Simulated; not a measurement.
Consider the formal exchange of groups at a C–C bond: `C#CCCCl` + `C[SiH2]F` → `C[SiH](F)CCl` + `C#CC`.

Isolated molecules relaxed with PBE0-D4/def2-TZVP; ΔE leaves out vibrations. CCSD(T)/CBS adds triple-zeta CCSD(T) − MP2 to the extrapolated MP2 energy (def2 sets, frozen cores). This one scheme is used for every species. One conformer a species, not always the lowest.

`C#CCCCl`:

```xyz
10

C    -1.305    1.646   -1.026
C    -0.603    0.699   -0.799
C     0.245   -0.436   -0.479
C     0.500   -0.513    1.018
Cl    1.540   -1.905    1.407
H    -1.927    2.482   -1.242
H    -0.226   -1.363   -0.817
H     1.198   -0.352   -1.008
H     1.008    0.381    1.377
H    -0.430   -0.639    1.569
```

`C[SiH2]F`:

Cartesian coordinates in Å:
```
C -0.497 0.178 -0.831
Si 0.406 -0.144 0.755
F 1.876 -0.697 0.427
H -0.592 -0.736 -1.421
H -1.503 0.552 -0.620
H 0.023 0.926 -1.434
H 0.569 1.098 1.552
H -0.281 -1.177 1.572
```

`C[SiH](F)CCl`:

Cartesian coordinates in Å:
```
C -1.282 -0.725 0.563
Si -0.330 0.464 -0.487
F -0.845 1.958 -0.193
C 1.503 0.438 -0.085
Cl 2.114 -1.190 -0.504
H -2.345 -0.694 0.314
H -1.171 -0.486 1.623
H -0.922 -1.744 0.401
H -0.504 0.208 -1.936
H 1.708 0.606 0.973
H 2.071 1.164 -0.668
```

`C#CC`:

```xyz
7

C     0.845    1.412   -0.427
C     0.249    0.416   -0.126
C    -0.472   -0.789    0.238
H     1.373    2.296   -0.694
H    -0.584   -0.862    1.323
H    -1.469   -0.795   -0.206
H     0.059   -1.679   -0.108
```

```json
{"species": "`C#CCCCl`", "CCSD(T)/CBS(def2) energy (Eh)": "-614.93229"}
{"species": "`C[SiH2]F`", "CCSD(T)/CBS(def2) energy (Eh)": "-430.00374"}
{"species": "`C[SiH](F)CCl`", "CCSD(T)/CBS(def2) energy (Eh)": "-928.45366"}
{"species": "`C#CC`", "CCSD(T)/CBS(def2) energy (Eh)": "-116.49627"}
```

Task: Work out ΔE.

Result: ΔE = (-928.45366) + (-116.49627) − (-614.93229) − (-430.00374) = -0.01390 Eh = -36.5 kJ/mol.

Largest T1 diagnostic among the species: 0.011.

The D4 term adds −3.0 kJ/mol with B3LYP and −1.7 kJ/mol with PBE0; it sums over pairs of atoms, weighted by their polarisabilities, and B3LYP, whose exchange is more repulsive, gets the larger term. In def2-TZVPP, CCSD(T) changes the Hartree–Fock value by −4.9 kJ/mol (the triples alone add −0.3 kJ/mol) and MP2 changes it by −4.2 kJ/mol.

B3LYP here is the variant with VWN-RPA as its local correlation; programs differ in this.

Wall-clock times of runs on species here (7 to 11 atoms): PBE0-D4/def2-TZVPP single point (4 runs), 0.75 to 2.9 s each on 2 to 4 threads; PBE0-D4/def2-TZVP relaxation (4 runs), 4.9 to 21 s each on 2 to 4 threads; PBE0-D4/def2-TZVP vibrational analysis (2 runs), 21 to 59 s each on 2 to 4 threads; CCSD(T)/def2-TZVPP single point (4 runs), 1.9 s to 2.6 min each on 2 to 4 threads, plus one NVIDIA H100 GPU for one of the runs. They ran on various AMD EPYC and Arm Neoverse processors. The hosts and some GPUs were shared, and the program was a development build.
